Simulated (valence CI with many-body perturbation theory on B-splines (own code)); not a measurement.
**From CI to CI+MBPT in Cn96+**

Calculated by valence CI with perturbative core correlation (CI+MBPT): six valence electrons over a frozen Dirac-Fock core [Ne], radial functions for each j: 9 s, 9 p, 8 d, 6 f, 3 g, 1 h, with the one-electron correlation potential Σ1 (screened to all orders), the two-electron term Σ2, the three-electron term Σ3, Breit, model QED; selected single and double excitations, second order for the rest, scaled by the run's own slope (own B-spline code, finite nucleus).

The last digits are not significant, and no measured levels were compared; by estimate large intervals hold to a few tenths of a per cent, small ones and those within an open d or f shell to about a per cent. Among the levels kept, up to 1700 cm⁻¹ of a level comes from second order outside the variational space, and about a tenth of that is noise between levels of different J, which matters for small intervals. The start configuration was taken from a lighter ion of the sequence.

Each rung adds one term. CI alone is the Dirac-Coulomb CI over the frozen core; QED comes last and gives the full result, which names the levels. Energies are above (3s^2 3p1/2^2 3p3/2^2) J=2 on the same rung, in eV.

Levels are named by their leading jj configuration (3d3/2^4 stands for four electrons in 3d with j = 3/2), which in mixed levels can hold well under half, so a name can repeat and another be missing. Letters in brackets count levels of one name in rising energy.

```tsv
Level	CI alone	+ Σ1	+ Σ2	+ Σ3	+ Breit	Full
(3s^2 3p1/2^2 3p3/2^2) J=0	32.1	32.1	32.1	32.0	34.4	34.4
(3s^2 3p1/2^2 3p3/2 3d3/2) J=2	413.3	412.8	412.3	411.8	412.6	406.2
(3s^2 3p1/2^2 3p3/2 3d3/2) J=3	430.0	429.5	429.0	428.4	427.3	420.9
(3s^2 3p1/2^2 3p3/2 3d3/2) J=1	428.8	428.4	427.8	427.2	428.7	422.3
(3s^2 3p1/2^2 3p3/2 3d3/2) J=0	427.2	426.8	426.3	425.8	429.7	423.3
(3s^2 3p1/2^2 3d3/2^2) J=2	844.4	843.6	842.6	841.4	843.3	830.5
(3s^2 3p1/2^2 3d3/2^2) J=0	885.8	885.0	884.0	882.8	889.0	876.3
(3s^2 3p1/2^2 3p3/2 3d5/2) J=4	966.5	966.5	966.2	965.5	954.7	949.4
(3s^2 3p1/2^2 3p3/2 3d5/2) J=2	982.0	982.1	981.4	980.7	971.6	966.3
(3s^2 3p1/2^2 3p3/2 3d5/2) J=3	1011.5	1011.6	1010.7	1009.8	999.7	994.4
(3s^2 3p1/2^2 3p3/2 3d5/2) J=1	1029.5	1029.5	1028.8	1027.8	1020.8	1015.5
(3s^2 3p1/2^2 3d3/2 3d5/2) J=3	1407.9	1407.5	1406.4	1405.0	1396.2	1384.6
(3s^2 3p1/2^2 3d3/2 3d5/2) J=2	1425.5	1425.1	1423.9	1422.6	1414.5	1402.8
(3s^2 3p1/2^2 3d3/2 3d5/2) J=4	1434.5	1434.1	1433.0	1431.6	1419.3	1407.7
(3s^2 3p1/2^2 3d3/2 3d5/2) J=1	1433.4	1433.0	1431.8	1430.4	1425.9	1414.3
(3s^2 3p1/2^2 3d5/2^2) J=4	1985.6	1985.6	1984.4	1982.8	1962.6	1952.1
(3s^2 3p1/2^2 3d5/2^2) J=2	2000.2	2000.3	1999.0	1997.5	1980.6	1970.0
(3s^2 3p1/2^2 3d5/2^2) J=0	2039.4	2039.5	2038.4	2036.8	2024.4	2013.9
(3s^2 3p1/2 3p3/2^3) J=1	2987.2	2988.0	2988.8	2988.6	2956.9	2956.4
(3s^2 3p1/2 3p3/2^3) J=2	3002.1	3002.8	3003.5	3003.3	2969.8	2969.3
(3s 3p1/2^2 3p3/2^3) J=2	3342.1	3342.3	3342.7	3342.8	3326.5	3310.1
(3s^2 3p1/2 3p3/2^2 3d3/2) J=1 [a]	3363.5	3363.8	3364.2	3364.0	3338.6	3328.9
(3s^2 3p1/2 3p3/2^2 3d3/2) J=2 [a]	3382.5	3382.8	3383.2	3382.7	3350.0	3342.5
(3s^2 3p1/2 3p3/2^2 3d3/2) J=0	3384.6	3384.9	3385.3	3384.7	3352.3	3345.4
(3s^2 3p1/2 3p3/2^2 3d3/2) J=3 [a]	3396.2	3396.6	3396.9	3396.3	3360.2	3353.4
(3s^2 3p1/2 3p3/2^2 3d3/2) J=1 [b]	3393.1	3393.4	3393.6	3393.2	3367.4	3356.2
(3s^2 3p1/2 3p3/2^2 3d3/2) J=4	3407.1	3407.5	3407.8	3407.2	3368.5	3361.6
(3s^2 3p1/2 3p3/2^2 3d3/2) J=2 [b]	3430.3	3430.7	3430.9	3430.3	3397.1	3390.1
(3s^2 3p1/2 3p3/2^2 3d3/2) J=3 [b]	3460.2	3460.5	3460.3	3459.5	3424.9	3417.9
(3s^2 3p1/2 3p3/2^2 3d3/2) J=2 [c]	3476.9	3477.3	3476.8	3476.0	3445.8	3437.2
(3s^2 3p1/2 3p3/2^2 3d3/2) J=1 [c]	3488.0	3488.4	3488.0	3487.2	3457.3	3449.6
```

Question: How does the ionisation energy move along the ladder, and which term matters most?

Answer: CI alone 15944, + Σ1 15945, + Σ2 15945, + Σ3 15944, + Breit 15925, + QED 15919 eV. The largest step is Breit, -19 eV.

Time and hardware: the run behind this took 5.1 min (wall time) on one thread of Intel Xeon at 2.3 GHz. The host was shared, so the time is rough.
